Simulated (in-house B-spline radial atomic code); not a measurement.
Pa⁺ is squeezed into an impenetrable sphere of radius R (the orbitals vanish at R). Computed with a B-spline radial code for spherical atoms: Dirac-Kohn-Sham LDA VWN5, spherical fractional occupations, Fermi nucleus of rms radius 5.69952 fm.

Energies in eV above the free ion in [Rn] 5f2 7s2:

| R (bohr) | highest level (eV) | [Rn] 5f2 7s2 | [Xe] 4f14 5d9 5f2 6s2 6p6 7s2 7f1 | [Xe] 4f14 5d10 5f2 6s2 6p5 7s2 7f1 |
| --- | --- | --- | --- | --- |
| 7.95 | -9.05 | 0.1785 | 115.6 | 43.29 |
| 6.53 | -8.44 | 1.073 | 124 | 51.9 |
| 5.43 | -6.82 | 4.114 | 138.2 | 66.58 |
| 4.42 | -0.77 | 14.77 | 169.1 | 98.39 |
| 3.63 | 13.3 | 44.87 | 230.8 | 161.5 |
| 3.1 | 36.2 | 103.7 | 328.6 | 260.5 |
| 2.54 | 92.1 | 279.9 | 582.7 | 512.2 |
| 2.08 | 202 | 710.6 | 1143 | 1057 |
| 1.95 | 255 | 950.1 | 1441 | 1344 |
| 1.43 | 723 | 3611 | 4544 | 4318 |

(1) Does [Xe] 4f14 5d9 5f2 6s2 6p6 7s2 7f1 fall below [Rn] 5f2 7s2 under compression?

(2) Does [Xe] 4f14 5d10 5f2 6s2 6p5 7s2 7f1 fall below [Rn] 5f2 7s2 under compression?

The highest level is first positive in the row R = 3.63 bohr, pushed up by confinement above the zero of the free ion's potential. Each configuration is held fixed and needn't be the lowest in the sphere.

Answers

(1) No, it stays above over the whole range.

(2) No, it stays above over the whole range.

Time and hardware: 31 timed runs behind this needed 0.73 to 1.8 s of wall time each (median 0.86 s), on one thread (processor not recorded).
